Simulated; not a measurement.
## Redistribution: C2H3BrF2 + C2H4Br2 → C2H4F2 + C2H3Br3

Species: C2H3BrF2 `FCC(F)Br`, singlet; C2H4Br2 (1,1-dibromoethane) `CC(Br)Br`, singlet; C2H4F2 (1,2-difluoroethane) `FCCF`, singlet; C2H3Br3 (1,1,1-tribromoethane) `CC(Br)(Br)Br`, singlet. The partners trade Br for H; both sit on C, so the bond types are kept.

Shapes, held fixed at every level: PBE0-D4/def2-TZVP. Flexible molecules stand in one conformer, not always the lowest. Programs: an electronic-structure code. Electronic energies: no zero-point or thermal term.

Q: Estimate ΔE of this reaction.

A: The highest level, CCSD(T)/def2-TZVPP, gives ΔE = +24.3 kJ/mol; the levels span +15.2 to +27.3. The column of differences is taken from that level and isn't an error. No measured value is set beside it here. Relativity is left out for Br. Outer-core shells of Br are correlated, in sets that cover them unevenly. Core time is wall time times threads, on shared x86 and Arm servers, and rough.

```
              level                    kind  ΔE (kJ/mol)  less CCSD(T)/def2-TZVPP core time (sum over the molecules)
  PBE-D4/def2-TZVPP                     GGA        +24.4                     +0.1                               39 s
B3LYP-D4/def2-TZVPP           global hybrid        +25.3                     +1.0                               80 s
 PBE0-D4/def2-TZVPP           global hybrid        +27.0                     +2.7                               51 s
 wB97M-V/def2-TZVPP  range-separated hybrid        +26.3                     +2.0                              3 min
 wB97X-V/def2-TZVPP  range-separated hybrid        +27.3                     +3.0                            1.8 min
     MP2/def2-TZVPP     perturbation theory        +15.2                     -9.1                                  –
    CCSD/def2-TZVPP   coupled cluster or CI        +27.0                     +2.7                                  –
 CCSD(T)/def2-TZVPP   coupled cluster or CI        +24.3                      0.0                             17 min
```

Cost: 21 timed runs behind this (inputs of 8 atoms) took 1.6 s to 2.3 min of wall time each (median 12 s), on 2 to 4 threads of various AMD EPYC and Arm Neoverse processors, plus one NVIDIA H100 GPU for 2 of the runs. Among them: PBE-D4/def2-TZVPP single point (3 runs), 1.6 to 9.5 s each on 2 to 4 threads; CCSD(T)/def2-TZVPP single point (3 runs), 14 s to 2.3 min each on 2 to 4 threads, plus one NVIDIA H100 GPU for one of the runs. This isn't a like-for-like benchmark. The hosts and some GPUs were shared with other jobs. The program was a development build.
